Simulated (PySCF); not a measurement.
Job file and geometry (Å, from GFN2-xTB) of an NMR shielding run on SMILES C#C[Si@H]1N[CH2][GeH2]1, C3H7GeNSi, GIAO PBE0/pcSseg-1 NMR shielding, non-relativistic, gas phase in PySCF 2.14.0, density-fitted response routines; density fitting, a coarse starting grid and PySCF grid level 2 are the driver's defaults:

```
$ OMP_NUM_THREADS=1 python probes_run.py task.json out

{"job": {"kind": "nmr", "xc": "PBE0", "basis": "pcSseg-1"}, "charge": 0, "multiplicity": 1}
C      2.292324    -2.439577     0.160767
C      1.664200    -1.450532     0.431147
Si     0.674671     0.065653     0.830847
N      0.426157     1.149445    -0.467769
C     -0.970200     1.199936    -0.886074
Ge    -1.659984    -0.076725     0.506095
H      2.848115    -3.302771    -0.071916
H      1.220745     0.677909     2.048643
H      1.097035     1.674366    -1.004952
H     -1.083482     0.870101    -1.925431
H     -1.356119     2.224333    -0.835570
H     -2.437715    -1.199890    -0.153490
H     -2.720136     0.608236     1.349976
```

Problem. What does the program print?

Solution. 
```
coarse grid: 51792 points
cycle   1  E = -2538.7766245400  dE =  1.234e-02  |g| = 9.448e-01  |ddm| = 3.581e+00
cycle   2  E = -2538.7224226622  dE =  5.420e-02  |g| = 1.017e+00  |ddm| = 1.347e+00
cycle   3  E = -2538.8598097977  dE = -1.374e-01  |g| = 1.722e-01  |ddm| = 8.781e-01
cycle   4  E = -2538.8655442292  dE = -5.734e-03  |g| = 7.692e-02  |ddm| = 2.014e-01
cycle   5  E = -2538.8667087099  dE = -1.164e-03  |g| = 2.813e-02  |ddm| = 6.869e-02
cycle   6  E = -2538.8669042793  dE = -1.956e-04  |g| = 6.047e-03  |ddm| = 2.377e-02
cycle   7  E = -2538.8669122251  dE = -7.946e-06  |g| = 1.187e-03  |ddm| = 6.506e-03
final grid: 107184 points
cycle   8  E = -2538.8668841413  dE =  5.873e-08  |g| = 1.495e-03  |ddm| = 3.301e-03
cycle   9  E = -2538.8668836310  dE =  5.103e-07  |g| = 2.245e-03  |ddm| = 2.921e-03
cycle  10  E = -2538.8668845314  dE = -9.004e-07  |g| = 4.602e-04  |ddm| = 1.627e-03
cycle  11  E = -2538.8668845840  dE = -5.254e-08  |g| = 7.220e-05  |ddm| = 3.518e-04
cycle  12  E = -2538.8668845852  dE = -1.204e-09  |g| = 6.889e-06  |ddm| = 6.944e-05
cycle  13  E = -2538.8668845852  dE = -1.910e-11  |g| = 2.436e-06  |ddm| = 7.925e-06
converged SCF energy = -2538.8668845852

GIAO shielding tensors (ppm)
atom      isotropic    diamagn.    paramagn.     s11        s22        s33       span
  0 C       82.401     260.108    -177.708      3.846     11.476    231.879    228.033
  1 C       95.921     259.628    -163.706     -4.327      0.642    291.448    295.775
  2 Si     381.231     878.206    -496.976    309.031    375.951    458.710    149.679
  3 N      227.039     323.091     -96.052    176.636    212.866    291.614    114.978
  4 C      143.487     245.026    -101.540    114.252    130.615    185.593     71.341
  5 Ge    1530.211    2758.455   -1228.244   1431.283   1469.990   1689.360    258.077
  6 H       29.424      32.743      -3.320     24.727     24.966     38.578     13.851
  7 H       25.799      26.662      -0.862     21.901     24.076     31.422      9.521
  8 H       31.343      31.836      -0.493     21.716     28.730     43.584     21.868
  9 H       28.011      29.681      -1.670     23.534     26.063     34.436     10.902
 10 H       28.032      28.882      -0.849     23.510     26.118     34.469     10.958
 11 H       27.085      29.578      -2.493     21.223     22.217     37.815     16.591
 12 H       27.116      29.181      -2.065     21.001     22.153     38.193     17.192
```

Relativistic effects, spin–orbit coupling among them, are left out; they matter for Ge and for the light atoms bonded to it.

Size and cost of the density-fitted run: 168 basis functions, 45 s wall time on 1 thread of an Arm Neoverse N1, shared host; peak memory 0.72 GiB.
